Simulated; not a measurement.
A set of 12 reactions (ligand exchange), with CCSD(T)/CBS values in kJ/mol:

```tsv
reaction	ΔE
`[CH3][AlH][CH]1CC1` + `C[SiH2]O` → `[CH3][AlH][O][SiH2]C` + `C1CC1`	-163.3
`C[O][Zn][OH]` + `O[SiH3]` → `[OH][Zn][O][SiH3]` + CH₃OH	-33.4
`C/C=C\BN` + `[CH3][AlH][OH]` → `[CH3][AlH][O]BN` + `C=CC`	-101.8
`[CH3][AlH][CH]1CC1` + HBr → `[CH3][AlH][Br]` + `C1CC1`	-170.1
`[SeH][Zr]([SeH])([SeH])[SeH]` + H–F → `[F][Zr]([SeH])([SeH])[SeH]` + H₂Se	-59.9
`BN(C)[SiH3]` + `C[SiH](F)P` → `BP[SiH](C)F` + `CN[SiH3]`	103.2
`[AlH2][N]1C[SiH2]1` + `NC(O)=S` → `NC(=S)[O][AlH2]` + `C1N[SiH2]1`	7.9
`FB(Cl)[SeH]` + NH₃ → `NB(F)Cl` + H₂Se	-59.2
`C[SiH](F)Br` + H–F → `F[SiH](F)Br` + CH₄	-139.5
`I[SiH]1CO1` + HCl → `Cl[SiH]1CO1` + HI	-9.6
`C[SiH](N)[SeH]` + CH₃NH₂ → `CN[SiH](C)N` + H₂Se	7.0
`BN(C)[SiH3]` + `O[CH2][GeH3]` → `BO[CH2][GeH3]` + `CN[SiH3]`	-1.7
```

Gas-phase electronic energies from the program, PBE0-D4/def2-TZVP geometries. CCSD(T)/CBS adds triple-zeta CCSD(T) − MP2 to the extrapolated MP2 energy (def2 sets, frozen cores). This one scheme is used for every species. Functionals use def2-TZVPP. B3LYP here is the variant with VWN-RPA as its local correlation; programs differ in this. Elements past krypton have def2 core potentials. For Br, Ge, I, Se, Zr outer-core shells are correlated without core-valence functions, which leaves a few kJ/mol of doubt a bond. Scalar relativity is left out up to krypton. One conformer a species, not always the lowest.

**Question.** Give the mean, mean absolute and largest difference (level minus CCSD(T)/CBS, kJ/mol) for: PBE-D4, r2SCAN-D4, B3LYP-D4, ωB97M-V, PBE, B3LYP, HF/def2-TZVPP, CCSD/def2-TZVPP, CCSD(T)/def2-TZVPP, HF/def2-QZVPP, MP2/def2-QZVPP, SCS-MP2/def2-QZVPP, MP2/CBS(def2), CCSD/CBS(def2). (Estimate.)

**Answer.** The program gave:
```csv
level,mean,mean absolute,largest
PBE-D4,2.6,6.3,-13.6
r2SCAN-D4,-3.3,4.5,-19.5
B3LYP-D4,-4.2,5.2,-18.1
ωB97M-V,-3.4,4.8,-22.9
PBE,0.7,6.4,-21.4
B3LYP,-7.4,8.2,-31.0
HF/def2-TZVPP,-15.5,15.6,-33.9
CCSD/def2-TZVPP,-3.4,4.3,-9.1
CCSD(T)/def2-TZVPP,-0.9,2.3,-5.3
HF/def2-QZVPP,-16.2,16.3,-36.2
MP2/def2-QZVPP,2.3,2.7,16.0
SCS-MP2/def2-QZVPP,-1.5,2.4,-6.0
MP2/CBS(def2),3.0,3.5,17.7
CCSD/CBS(def2),-2.5,2.5,-7.1
```

The largest T1 diagnostic in the set is 0.017, for `C[O][Zn][OH]` (customary mark 0.02).

CCSD(T)/CBS is a level of theory with its own doubt, and the functionals carry their triple-zeta basis error, so these figures describe this set and don't rank the functionals.

Wall times of runs on species here (2 to 15 atoms): PBE-D4/def2-TZVPP single point (41 runs), 0.2 to 4.6 s each on 2 to 4 threads, plus one NVIDIA H100 GPU for 2 of the runs; r2SCAN-D4/def2-TZVPP single point (41 runs), 0.5 to 9 s each on 2 to 4 threads, plus one NVIDIA H100 GPU for 2 of the runs; MP2/def2-QZVPP single point (28 runs), 4.3 to 41 s each on 2 to 4 threads, plus one NVIDIA H100 GPU for 2 of the runs; PBE0-D4/def2-TZVP vibrational analysis (34 runs), 1.2 s to 3.8 min each on 2 to 4 threads, plus one NVIDIA H100 GPU for 2 of the runs. They ran on various AMD EPYC, Arm Neoverse and Intel Xeon processors (where recorded). Some hosts and some GPUs were shared with other jobs. The program was a development build.
